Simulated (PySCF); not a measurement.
C8H6O2.
Atom-mapped SMILES: `[cH:1]1[cH:2][o:3][c:4](-[c:5]2[cH:6][cH:7][o:8][cH:9]2)[cH:10]1` (hydrogens: H11 on C1; H12 on C2; H13 on C6; H14 on C7; H15 on C9; H16 on C10)

The same species was optimised twice, with GFN2-xTB and with PBE0-D3(BJ)/def2-SVP (PySCF), and the same property calculations (PySCF, gas phase) were run on both structures.

| coordinate | GFN2-xTB | PBE0-D3(BJ)/def2-SVP | change |
| --- | --- | --- | --- |
| C1–C10 (Å) | 1.413 | 1.428 | +0.015 |
| C5–C6 (Å) | 1.426 | 1.437 | +0.011 |
| C2–O3 (Å) | 1.343 | 1.349 | +0.006 |
| O8–C9 (Å) | 1.341 | 1.346 | +0.005 |
| C4–C5 (Å) | 1.440 | 1.444 | +0.004 |
| C7–O8 (Å) | 1.343 | 1.348 | +0.005 |
| C6–C7 (Å) | 1.357 | 1.360 | +0.003 |
| C1–C2 (Å) | 1.361 | 1.363 | +0.002 |
| O3–C4 (Å) | 1.353 | 1.354 | +0.001 |
| C4–C10 (Å) | 1.371 | 1.371 | 0.000 |
| C5–C9 (Å) | 1.371 | 1.371 | 0.000 |
| C5–C4–C10 (°) | 131.0 | 133.0 | +2.0 |
| O3–C4–C5 (°) | 119.2 | 117.4 | -1.8 |
| C2–O3–C4 (°) | 107.2 | 107.9 | +0.7 |
| C7–O8–C9 (°) | 107.2 | 107.6 | +0.4 |
| C1–C2–O3 (°) | 110.8 | 110.4 | -0.4 |
| C6–C7–O8 (°) | 110.9 | 110.6 | -0.3 |
| C5–C9–O8 (°) | 110.8 | 110.4 | -0.4 |
| C4–C5–C9 (°) | 127.6 | 127.3 | -0.3 |
| O3–C4–C5–C6 (°) | 180 | 180 | 0 |

Rotational constants: A = 4722, B = 850.2, C = 720.5 MHz (GFN2-xTB) against A = 4694, B = 845.0, C = 716.1 MHz (PBE0-D3(BJ)/def2-SVP). Point groups within 0.08 Å: Cs and Cs.

On the GFN2-xTB structure: HOMO (eV) -5.96 [PBE0/pcSseg-1]; LUMO (eV) -0.49 [PBE0/pcSseg-1]; dipole (D) 1.02 [PBE0/pcSseg-1]; GIAO shielding of C1 (ppm) 68.7 [PBE0/pcSseg-1]; GIAO shielding of C2 (ppm) 41.4 [PBE0/pcSseg-1]; GIAO shielding of O3 (ppm) 45.1 [PBE0/pcSseg-1]; GIAO shielding of C4 (ppm) 32.3 [PBE0/pcSseg-1]; GIAO shielding of C5 (ppm) 61.6 [PBE0/pcSseg-1]; GIAO shielding of C6 (ppm) 72.9 [PBE0/pcSseg-1]; GIAO shielding of C7 (ppm) 39.0 [PBE0/pcSseg-1]; GIAO shielding of O8 (ppm) 40.2 [PBE0/pcSseg-1].

Problem. What do these properties become on the PBE0-D3(BJ)/def2-SVP structure?

Solution. 
```json
{"property": "HOMO (eV)", "level": "PBE0/pcSseg-1", "on GFN2-xTB": "-5.96", "on PBE0-D3(BJ)/def2-SVP": "-6.00", "change": "-0.04"}
{"property": "LUMO (eV)", "level": "PBE0/pcSseg-1", "on GFN2-xTB": "-0.49", "on PBE0-D3(BJ)/def2-SVP": "-0.50", "change": "-0.01"}
{"property": "dipole (D)", "level": "PBE0/pcSseg-1", "on GFN2-xTB": "1.02", "on PBE0-D3(BJ)/def2-SVP": "0.96", "change": "-0.06"}
{"property": "energy, GFN2-xTB geometry as zero (kcal/mol)", "level": "PBE0/pcSseg-1", "on GFN2-xTB": "0.0", "on PBE0-D3(BJ)/def2-SVP": "-0.6", "change": "-0.6"}
{"property": "GIAO shielding of C1 (ppm)", "level": "PBE0/pcSseg-1", "on GFN2-xTB": "68.7", "on PBE0-D3(BJ)/def2-SVP": "67.5", "change": "-1.2"}
{"property": "GIAO shielding of C2 (ppm)", "level": "PBE0/pcSseg-1", "on GFN2-xTB": "41.4", "on PBE0-D3(BJ)/def2-SVP": "40.1", "change": "-1.3"}
{"property": "GIAO shielding of O3 (ppm)", "level": "PBE0/pcSseg-1", "on GFN2-xTB": "45.1", "on PBE0-D3(BJ)/def2-SVP": "40.8", "change": "-4.3"}
{"property": "GIAO shielding of C4 (ppm)", "level": "PBE0/pcSseg-1", "on GFN2-xTB": "32.3", "on PBE0-D3(BJ)/def2-SVP": "32.1", "change": "-0.2"}
{"property": "GIAO shielding of C5 (ppm)", "level": "PBE0/pcSseg-1", "on GFN2-xTB": "61.6", "on PBE0-D3(BJ)/def2-SVP": "61.3", "change": "-0.3"}
{"property": "GIAO shielding of C6 (ppm)", "level": "PBE0/pcSseg-1", "on GFN2-xTB": "72.9", "on PBE0-D3(BJ)/def2-SVP": "71.7", "change": "-1.2"}
{"property": "GIAO shielding of C7 (ppm)", "level": "PBE0/pcSseg-1", "on GFN2-xTB": "39.0", "on PBE0-D3(BJ)/def2-SVP": "37.5", "change": "-1.5"}
{"property": "GIAO shielding of O8 (ppm)", "level": "PBE0/pcSseg-1", "on GFN2-xTB": "40.2", "on PBE0-D3(BJ)/def2-SVP": "35.2", "change": "-5.0"}
```

The heavy atoms differ by 0.025 Å rms after alignment. Among bonds between heavy atoms C1–C10 changes most (+0.015 Å). Changes are differences of the printed values. Neither structure is proved a minimum here.

Conformer computed: `[cH:1]1[cH:2][o:3][c:4](-[c:5]2[cH:6][cH:7][o:8][cH:9]2)[cH:10]1`: O3–C4–C5–C6 180°.

Wall time of the runs with 16 atoms in the input: PBE0/pcSseg-1 NMR shielding (2 runs), 25 to 44 s each; PBE0-D3(BJ)/def2-SVP geometry optimisation, 74 s. They ran on one thread (processor not recorded). The times give a sense of scale, and aren't a controlled comparison.
